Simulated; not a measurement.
Born–Oppenheimer molecular dynamics of GaH$_{6}$NO (9 atoms, charge 0, multiplicity 1). It starts at the highest image of a converged band, a first-order saddle point between two minima.

Method: UKS PBE-D4/def2-SVP.

```yaml
ensemble: NVE (velocity Verlet)
time_step: 0.5 fs
steps_asked: 200
starting_velocities_drawn_for: 100 K
seed: 6917
```

Frames 2.5 fs apart, positions in Å, forces in eV/Å.

Velocities at 15.0 fs (Å/ps):

```
Ga 0.70 -0.58 -0.01
O -2.06 2.87 -1.14
H -6.43 3.94 -1.00
H -5.33 0.99 11.93
H -2.21 7.94 2.49
N -0.94 -1.45 -1.02
H 5.69 6.06 5.00
H 4.25 -2.75 6.47
H 1.53 -1.69 7.78
```

```xyz
9
Properties=species:S:1:pos:R:3:forces:R:3 time_fs=15.0 energy_less_start_eV=0.046 T=50
Ga -0.638 -0.804 0.274 0.76 0.33 -0.26
O -0.921 1.279 -0.077 0.13 -0.32 0.70
H -1.146 -1.606 -0.978 -0.05 0.07 -0.09
H -0.975 -0.979 1.759 -0.21 -0.11 0.54
H 0.151 1.128 -0.144 -0.05 -0.03 -0.07
N 1.183 -0.011 0.041 0.06 -0.11 0.56
H -1.246 1.333 -0.980 -0.24 0.27 -0.82
H 1.786 0.031 0.886 -0.37 -0.01 -0.23
H 1.804 -0.345 -0.700 -0.01 -0.09 -0.31
9
Properties=species:S:1:pos:R:3:forces:R:3 time_fs=17.5 energy_less_start_eV=0.025 T=73
Ga -0.636 -0.805 0.274 0.58 0.30 0.24
O -0.926 1.285 -0.079 0.04 -0.26 0.24
H -1.164 -1.594 -0.983 -0.03 0.07 -0.04
H -0.993 -0.979 1.800 -0.06 -0.04 -0.08
H 0.143 1.147 -0.140 -0.12 -0.06 -0.08
N 1.181 -0.014 0.040 0.15 -0.10 0.74
H -1.240 1.356 -0.994 -0.08 0.20 -0.33
H 1.782 0.024 0.892 -0.46 -0.01 -0.34
H 1.809 -0.353 -0.692 -0.02 -0.11 -0.35
9
Properties=species:S:1:pos:R:3:forces:R:3 time_fs=20.0 energy_less_start_eV=0.033 T=64
Ga -0.634 -0.806 0.274 0.40 0.26 0.57
O -0.931 1.291 -0.080 -0.40 -0.06 -0.97
H -1.183 -1.578 -0.990 0.00 0.07 0.02
H -1.014 -0.982 1.836 0.08 0.01 -0.56
H 0.128 1.162 -0.141 -0.08 -0.06 -0.07
N 1.180 -0.019 0.042 -0.13 -0.35 -0.47
H -1.238 1.391 -1.025 0.30 0.02 0.91
H 1.755 0.017 0.881 0.17 0.02 0.44
H 1.811 -0.366 -0.703 -0.35 0.09 0.12
9
Properties=species:S:1:pos:R:3:forces:R:3 time_fs=22.5 energy_less_start_eV=0.016 T=82
Ga -0.631 -0.807 0.275 0.29 0.23 0.56
O -0.937 1.296 -0.083 -0.19 -0.06 -0.22
H -1.203 -1.558 -0.996 0.03 0.06 0.06
H -1.032 -0.984 1.840 0.13 0.03 -0.65
H 0.110 1.173 -0.145 0.05 -0.05 0.01
N 1.178 -0.024 0.042 -0.34 -0.32 -0.41
H -1.221 1.427 -1.012 -0.04 0.05 0.14
H 1.734 0.010 0.893 0.28 -0.01 0.37
H 1.795 -0.375 -0.708 -0.20 0.05 0.15
9
Properties=species:S:1:pos:R:3:forces:R:3 time_fs=25.0 energy_less_start_eV=0.011 T=88
Ga -0.628 -0.808 0.276 0.26 0.25 0.21
O -0.943 1.301 -0.087 0.13 -0.16 0.82
H -1.221 -1.534 -0.999 0.05 0.03 0.04
H -1.042 -0.984 1.808 0.07 0.01 -0.32
H 0.094 1.182 -0.149 0.14 -0.05 0.08
N 1.174 -0.031 0.041 -0.32 -0.05 0.86
H -1.207 1.468 -0.993 -0.43 0.19 -0.93
H 1.728 0.003 0.922 -0.16 -0.07 -0.55
H 1.768 -0.382 -0.707 0.26 -0.15 -0.21
9
Properties=species:S:1:pos:R:3:forces:R:3 time_fs=27.5 energy_less_start_eV=-0.001 T=102
Ga -0.624 -0.808 0.277 0.26 0.32 -0.40
O -0.950 1.306 -0.090 -0.18 0.16 -0.43
H -1.236 -1.509 -0.999 0.06 -0.02 -0.01
H -1.049 -0.984 1.758 -0.08 -0.05 0.30
H 0.086 1.188 -0.149 0.09 -0.03 0.05
N 1.169 -0.038 0.043 -0.30 -0.11 0.55
H -1.214 1.517 -1.015 -0.04 -0.13 0.38
H 1.715 -0.008 0.924 0.00 -0.08 -0.45
H 1.755 -0.397 -0.716 0.18 -0.06 0.00
9
Properties=species:S:1:pos:R:3:forces:R:3 time_fs=30.0 energy_less_start_eV=0.024 T=74
Ga -0.621 -0.808 0.278 0.21 0.37 -0.82
O -0.957 1.311 -0.093 -0.12 0.29 -0.79
H -1.247 -1.485 -1.000 0.07 -0.08 -0.06
H -1.060 -0.988 1.725 -0.18 -0.10 0.73
H 0.083 1.193 -0.146 -0.08 0.01 -0.01
N 1.163 -0.046 0.047 -0.39 -0.30 -0.68
H -1.226 1.559 -1.019 0.13 -0.31 0.82
H 1.704 -0.023 0.903 0.53 -0.03 0.43
H 1.750 -0.414 -0.723 -0.15 0.15 0.37
9
Properties=species:S:1:pos:R:3:forces:R:3 time_fs=32.5 energy_less_start_eV=0.004 T=96
Ga -0.617 -0.808 0.278 -0.04 0.29 -0.59
O -0.964 1.317 -0.099 0.41 -0.12 0.67
H -1.254 -1.465 -1.003 0.08 -0.10 -0.07
H -1.081 -0.997 1.732 -0.10 -0.06 0.50
H 0.075 1.198 -0.144 -0.17 0.05 -0.04
N 1.155 -0.055 0.049 -0.12 -0.14 -0.07
H -1.232 1.586 -0.985 -0.26 0.06 -0.57
H 1.720 -0.040 0.901 0.22 -0.01 0.14
H 1.740 -0.424 -0.712 -0.02 0.04 0.03
9
Properties=species:S:1:pos:R:3:forces:R:3 time_fs=35.0 energy_less_start_eV=0.006 T=94
Ga -0.613 -0.808 0.278 -0.39 0.12 -0.02
O -0.970 1.323 -0.102 0.24 -0.13 0.76
H -1.257 -1.452 -1.011 0.08 -0.10 -0.03
H -1.108 -1.009 1.767 0.10 0.02 -0.10
H 0.058 1.206 -0.144 -0.01 0.10 -0.11
N 1.147 -0.065 0.051 0.41 0.06 1.00
H -1.251 1.614 -0.977 -0.22 0.05 -0.58
H 1.748 -0.059 0.905 -0.39 0.01 -0.51
H 1.728 -0.432 -0.699 0.18 -0.13 -0.39
9
Properties=species:S:1:pos:R:3:forces:R:3 time_fs=37.5 energy_less_start_eV=0.024 T=74
Ga -0.610 -0.807 0.277 -0.67 -0.03 0.35
O -0.975 1.328 -0.104 -0.47 0.34 -0.49
H -1.254 -1.444 -1.020 0.09 -0.09 0.03
H -1.129 -1.020 1.797 0.24 0.09 -0.53
H 0.041 1.220 -0.151 0.21 0.12 -0.17
N 1.141 -0.074 0.056 0.68 -0.10 0.20
H -1.281 1.643 -0.996 0.28 -0.42 0.74
H 1.756 -0.076 0.884 -0.19 0.04 -0.05
H 1.724 -0.446 -0.706 -0.17 0.05 -0.08
9
Properties=species:S:1:pos:R:3:forces:R:3 time_fs=40.0 energy_less_start_eV=0.028 T=70
Ga -0.607 -0.807 0.277 -0.79 -0.08 0.39
O -0.982 1.335 -0.106 -0.16 0.16 -0.05
H -1.246 -1.442 -1.027 0.10 -0.07 0.06
H -1.137 -1.027 1.797 0.25 0.10 -0.58
H 0.035 1.240 -0.167 0.08 0.07 -0.09
N 1.137 -0.084 0.062 0.46 -0.17 -0.84
H -1.297 1.649 -0.982 0.10 -0.25 0.25
H 1.755 -0.092 0.863 0.32 0.05 0.67
H 1.711 -0.457 -0.718 -0.36 0.18 0.18
9
Properties=species:S:1:pos:R:3:forces:R:3 time_fs=42.5 energy_less_start_eV=0.014 T=85
Ga -0.605 -0.806 0.278 -0.73 -0.03 0.11
O -0.989 1.342 -0.109 0.61 -0.28 1.05
H -1.232 -1.444 -1.031 0.09 -0.05 0.05
H -1.130 -1.027 1.765 0.12 0.06 -0.23
H 0.033 1.265 -0.188 -0.20 -0.02 0.04
N 1.135 -0.094 0.065 0.55 0.10 0.01
H -1.310 1.643 -0.957 -0.40 0.20 -0.96
H 1.768 -0.104 0.873 -0.06 0.03 0.08
H 1.679 -0.459 -0.723 0.02 -0.01 -0.16
```

Of the whole run (100 fs, mean temperature of the second half 57 K): The conserved energy stayed within 0.077 meV per atom of its start (net change 0.063 meV per atom), so the integration is sound. The temperature averaged 0.57 of the 100 K drawn at the start: a run that starts near a minimum puts about half its kinetic energy into the potential. A run of 0.1 ps of so small a system gives no equilibrium averages. The orbitals stay closed-shell, which can raise the energy where a bond breaks towards radicals; this wasn't checked here.

Time of the run: 5.3 min on 2 threads of Intel(R) Xeon(R) Platinum 8488C (Sapphire Rapids), with other jobs on the host, peak memory 0.17 GiB.
